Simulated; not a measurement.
An input meant for CH₃₀Si₂₁, an alloyed nanocrystal cut from the lattice of silicon (1 C, side) (charge 0, singlet).

```yaml
crystal:
  periodic: [true, true, true]
  atoms:
    - {symbol: C, position_ang: [-2.719291, -0.266201, -2.478947]}
    - {symbol: Si, position_ang: [-3.080644, -0.361731, 2.691719]}
    - {symbol: Si, position_ang: [-0.441715, -0.354711, -5.207777]}
    - {symbol: Si, position_ang: [-0.411129, -2.996099, -2.523605]}
    - {symbol: Si, position_ang: [-0.296996, -0.343638, 0.050796]}
    - {symbol: Si, position_ang: [2.427537, -0.362590, -2.616917]}
    - {symbol: Si, position_ang: [-0.350278, -3.091778, 2.703732]}
    - {symbol: Si, position_ang: [-0.372958, -0.365498, 5.418988]}
    - {symbol: Si, position_ang: [2.357751, -0.346642, 2.745237]}
    - {symbol: Si, position_ang: [-0.317809, 2.344418, -2.665654]}
    - {symbol: Si, position_ang: [2.370485, 2.398747, 0.059931]}
    - {symbol: Si, position_ang: [-0.403776, 2.381605, 2.732999]}
    - {symbol: Si, position_ang: [-1.818916, -1.474231, -3.651449]}
    - {symbol: Si, position_ang: [-1.693809, -1.712604, 1.355531]}
    - {symbol: Si, position_ang: [-1.673828, 0.901546, -1.391009]}
    - {symbol: Si, position_ang: [-1.750025, 0.997727, 4.078929]}
    - {symbol: Si, position_ang: [1.065968, 0.979403, -3.992279]}
    - {symbol: Si, position_ang: [1.092187, -1.725390, -1.241339]}
    - {symbol: Si, position_ang: [1.008507, 1.044358, 1.416290]}
    - {symbol: Si, position_ang: [3.759193, 1.036452, -1.268685]}
    - {symbol: Si, position_ang: [0.997903, -1.732182, 4.075864]}
    - {symbol: Si, position_ang: [0.975355, 3.738269, -1.280424]}
    - {symbol: H, position_ang: [-3.401426, 0.360058, -3.095789]}
    - {symbol: H, position_ang: [-3.365768, -0.867517, -1.801278]}
    - {symbol: H, position_ang: [-3.948624, 0.500818, 1.808347]}
    - {symbol: H, position_ang: [-3.985338, -1.223417, 3.538640]}
    - {symbol: H, position_ang: [-1.265148, 0.525117, -6.117915]}
    - {symbol: H, position_ang: [0.271762, -1.377937, -6.056717]}
    - {symbol: H, position_ang: [-1.196539, -3.918922, -1.624196]}
    - {symbol: H, position_ang: [0.306273, -3.836904, -3.551142]}
    - {symbol: H, position_ang: [3.305256, -1.226259, -3.494418]}
    - {symbol: H, position_ang: [-1.205791, -3.989866, 3.563488]}
    - {symbol: H, position_ang: [0.517757, -3.962225, 1.829100]}
    - {symbol: H, position_ang: [-1.233851, -1.226016, 6.311216]}
    - {symbol: H, position_ang: [0.493123, 0.502241, 6.299239]}
    - {symbol: H, position_ang: [3.235065, -1.178511, 1.842436]}
    - {symbol: H, position_ang: [3.251932, 0.493987, 3.623961]}
    - {symbol: H, position_ang: [-1.180850, 3.181861, -3.584718]}
    - {symbol: H, position_ang: [3.215858, 3.273935, 0.957750]}
    - {symbol: H, position_ang: [-1.268427, 3.221304, 1.825353]}
    - {symbol: H, position_ang: [0.419355, 3.310172, 3.591850]}
    - {symbol: H, position_ang: [-2.856150, -2.262410, -4.418394]}
    - {symbol: H, position_ang: [-2.547251, -2.555612, 0.433785]}
    - {symbol: H, position_ang: [-2.598695, 1.732241, -0.530778]}
    - {symbol: H, position_ang: [-2.638700, 1.838273, 4.967470]}
    - {symbol: H, position_ang: [1.946258, 1.817302, -4.890565]}
    - {symbol: H, position_ang: [1.966057, -2.576543, -0.350640]}
    - {symbol: H, position_ang: [4.650911, 0.209536, -0.375209]}
    - {symbol: H, position_ang: [4.638334, 1.900599, -2.140047]}
    - {symbol: H, position_ang: [1.856694, -2.601181, 4.966487]}
    - {symbol: H, position_ang: [0.090862, 4.585028, -0.398671]}
    - {symbol: H, position_ang: [1.803351, 4.661619, -2.140567]}
basis:
  gaussian: {orbitals: def2-mTZVP, fitting: {mean_field: def2-universal-jkfit}, nuclear_model: gaussian}
magnetization: {spin_polarized: true, initial_magnetization: 0}
hamiltonian: {xc: {name: PBE0}}
output: {forces: true}
```

```sh
$ dft run in.yaml --threads 2 --pin off --events-out ev --progress --plain --max-ram 32768MiB --backend cuda --devices 0, --max-vram 18GiB
```

Output, abridged:

```
Error: YAML parse error: error: line 2 column 3: crystal: missing field `lattice` (a structure is typed as `lattice` and `atoms`, a molecule's as `atoms` in Å alone, or read from a run's directory, `checkpoint`)
 --> <input>:2:3
1 | crystal:
2 |   periodic: [true, true, true]
3 |   atoms:
4 |     - {symbol: C, position_ang: [-2.719291, -0.266201, -2.478947]}
```

Problem. What is wrong with this run?

Solution. The species is marked periodic without a cell. The input was rejected before any iteration.

Run time: the run behind this (52 atoms in its input) lasted 0.05 s of wall time on one NVIDIA H100 GPU, with 2 threads of AMD EPYC 7R13. The host and GPU were shared with other jobs. The program was a development build.
